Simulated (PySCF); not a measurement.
Gas-phase reaction: C₂F₆ + 3 C₃H₆ (cyclic) → 3 CH₃CHF₂ + C₅H₆ (cyclopentadiene)

Computed with PySCF and rigid-rotor harmonic-oscillator thermochemistry at 1 bar. † marks an energy on the PBE0/def2-TZVP geometry and frequencies. MP2 freezes the core. All species are closed-shell singlets. B3LYP is the form with VWN-RPA correlation. MP2 isn't extrapolated to the basis-set limit; its ΔH°(298 K) is -140.4 kJ in def2-SVP and -177.1 kJ in def2-TZVPP. The harmonic model lacks anharmonicity and excited electronic states, which grow with temperature; levels with a mode under 35 cm⁻¹ are left out. Internal rotation in C₂F₆, CH₃CHF₂ is treated as a harmonic vibration of one conformer, which makes the entropy rough.

ΔH° and ΔS° at 298 K: B3LYP/def2-TZVP† -208 kJ, 75 J/K; HF/def2-TZVP† -200 kJ, 75 J/K; M06-2X/def2-TZVP† -145 kJ, 75 J/K; MP2/def2-SVP† -140 kJ, 75 J/K; MP2/def2-TZVPP† -177 kJ, 75 J/K.

**Question.** With the heat capacities included, give log10 K (1 bar) at 500, 600, 1200, 1400, 1600 K from B3LYP/def2-TZVP†, HF/def2-TZVP†, M06-2X/def2-TZVP†, MP2/def2-SVP†, MP2/def2-TZVPP†.

**Answer.** 
| T (K) | B3LYP/def2-TZVP† | HF/def2-TZVP† | M06-2X/def2-TZVP† | MP2/def2-SVP† | MP2/def2-TZVPP† |
|---|---|---|---|---|---|
| 500 | 25.7 | 24.8 | 19.1 | 18.6 | 22.4 |
| 600 | 22.1 | 21.3 | 16.6 | 16.1 | 19.3 |
| 1200 | 12.9 | 12.6 | 10.2 | 10.0 | 11.6 |
| 1400 | 11.6 | 11.3 | 9.3 | 9.1 | 10.4 |
| 1600 | 10.6 | 10.4 | 8.6 | 8.4 | 9.6 |
